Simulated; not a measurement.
Consider the silylene formation by 1,1-elimination: `C#C[SiH](F)Cl` → `C#CF` + `[SiH]Cl`.

Gas-phase electronic energies from the program, PBE0-D4/def2-TZVP geometries. CCSD(T)/CBS is the MP2 limit (def2-TZVPP, def2-QZVPP) plus CCSD(T) − MP2 in def2-TZVPP, frozen cores. This one scheme is used for every species. DFT in def2-TZVPP.

```tsv
level	ΔE (kJ/mol)
LDA (SPW92)	494.8
CAM-B3LYP-D4	506.9
```

**Question.** What does CCSD(T)/CBS give? (An estimate is asked.)

**Answer.** The calculation gave: +520.9 kJ/mol. The listed levels differ from it by -26.1, -14.0 kJ/mol.

Largest T1 diagnostic among the species: 0.013.

From BLYP to BHLYP (50 % exact exchange), in def2-TZVPP and without D4, ΔE moves by +49.0 kJ/mol. Leaving LDA and LC-ωPBE aside and taking each functional with its dispersion term where it has one, the values, not all of them listed here, spread over 51.6 kJ/mol, from BLYP-D4 to r2SCAN0-D4. LDA lies +23.2 kJ/mol from PBE without D4.

CCSD(T)/CBS has its own doubt, a few kJ/mol and more with outer-core shells, so smaller differences from it don't rank the levels.

Wall-clock times of runs on species here (3 to 7 atoms): BLYP-D4/def2-TZVPP single point (3 runs), 1.2 to 1.8 s each; PBE0-D4/def2-TZVP vibrational analysis (3 runs), 11 to 80 s each. They ran on 2 threads of AMD EPYC 7R13 (where recorded). Some hosts were shared with other jobs. The program was a development build.
